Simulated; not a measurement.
## MP2, SCS-MP2 and SOS-MP2 from spin components

System: propylene glycol (C3H8O2), singlet, at a GFN2-xTB geometry. Level: MP2/def2-SVPD. Sums are taken with unrounded values, so a last digit can differ.

Input for the program:
Input:
```yaml
crystal:
  periodic: [false, false, false]
  atoms:
    - {symbol: C, position_ang: [1.83279687, 0.14073838, 0.35122058]}
    - {symbol: C, position_ang: [0.42592792, 0.30837045, -0.21114862]}
    - {symbol: O, position_ang: [-0.28512860, 1.34779806, 0.43545309]}
    - {symbol: C, position_ang: [-0.38535586, -0.99296880, -0.11089777]}
    - {symbol: O, position_ang: [-1.67385502, -0.82545240, -0.64051699]}
    - {symbol: H, position_ang: [2.36285640, 1.08914421, 0.31134422]}
    - {symbol: H, position_ang: [1.78941447, -0.19322743, 1.38724336]}
    - {symbol: H, position_ang: [2.38339912, -0.59464172, -0.22778653]}
    - {symbol: H, position_ang: [0.47001136, 0.61841957, -1.26055257]}
    - {symbol: H, position_ang: [-0.25909594, 1.18957378, 1.38717888]}
    - {symbol: H, position_ang: [0.09547909, -1.79269401, -0.67737811]}
    - {symbol: H, position_ang: [-0.44632455, -1.29881938, 0.94775720]}
    - {symbol: H, position_ang: [-1.96408450, 0.06663963, -0.40234042]}
basis:
  gaussian:
    orbitals: def2-SVPD
magnetization: {spin_polarized: false}
correlation: {method: mp2}
```

It gave an SCF energy of -267.793776 Eh, a same-spin correlation energy of -0.208984 Eh and an opposite-spin one of -0.634940 Eh.

Task: Work out the MP2, SCS-MP2 (6/5 and 1/3) and SOS-MP2 (1.3 and 0) correlation and total energies.

Result: MP2: -0.634940 + (-0.208984) = -0.843924 Eh, total -268.637700 Eh, as the program printed. SCS-MP2: 1.2 × (-0.634940) + (-0.208984)/3 = -0.831590 Eh, total -268.625365 Eh. SOS-MP2: 1.3 × (-0.634940) = -0.825422 Eh, total -268.619198 Eh. Opposite spins carry 75 % of the MP2 correlation; same-spin pairs are already kept apart by exchange.
